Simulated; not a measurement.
Reactions of `BO[SiH3]`.

Isolated molecules relaxed with PBE0-D4/def2-TZVP; ΔE leaves out vibrations. CCSD(T)/CBS is the MP2 limit (def2-TZVPP, def2-QZVPP) plus CCSD(T) − MP2 in def2-TZVPP, frozen cores. This one scheme is used for every species. def2 core potentials past Kr. For Ge, I, Sb, Sc, Sn outer-core shells are correlated without core-valence functions, which leaves a few kJ/mol of doubt a bond. Scalar relativity is left out up to krypton. One conformer a species, not always the lowest.

```csv
reaction,CCSD/CBS(def2) (kJ/mol),CCSD(T)/CBS(def2) (kJ/mol)
`BO[SiH3]` + HI → `BI` + `O[SiH3]`,66,63
`BO[SiH3]` + `OCO` → `BOCO` + `O[SiH3]`,1,0
`BO[SiH3]` + `[NH2][Sc]([OH])[O][SiH3]` → `[NH2][Sc]([O][SiH3])[O][SiH3]` + `BO`,-32,-32
`BO[SiH3]` + `C=C1C=C1S` → `BO[SiH2]S` + `C=C1C=C1`,-91,-88
`BO[SiH3]` + `[CH3][SbH][SH]` → `[CH3][Sb]([SiH3])[SH]` + `BO`,48,43
`BO[SiH3]` + `Cl[SiH]1N[SiH2]1` → `BN1[SiH2][SiH]1Cl` + `O[SiH3]`,25,23
`BO[SiH3]` + `C[NH][GeH2][F]` → `BO[SiH2][GeH2][F]` + CH₃NH₂,23,23
`BO[SiH3]` + `C=[CH][SnH2][Cl]` → `BC=C` + `[SiH3][O][SnH2][Cl]`,59,59
`BO[SiH3]` + `O[SiH](F)S` → `O[Si](F)([SiH3])S` + `BO`,91,87
`BO[SiH3]` + `O[CH2][GeH3]` → `BO[CH2][GeH3]` + `O[SiH3]`,-10,-12
```

Largest T1 diagnostic: 0.015, for `[NH2][Sc]([OH])[O][SiH3]`.

Wall times of runs on species here: PBE0-D4/def2-TZVP vibrational analysis (21 runs), 3.6 s to 2.9 min each. They ran on 2 to 4 threads of various AMD EPYC, Arm Neoverse and Intel Xeon processors (where recorded), plus one NVIDIA H100 GPU for 2 of the runs. Some shared hosts and GPUs; development build.
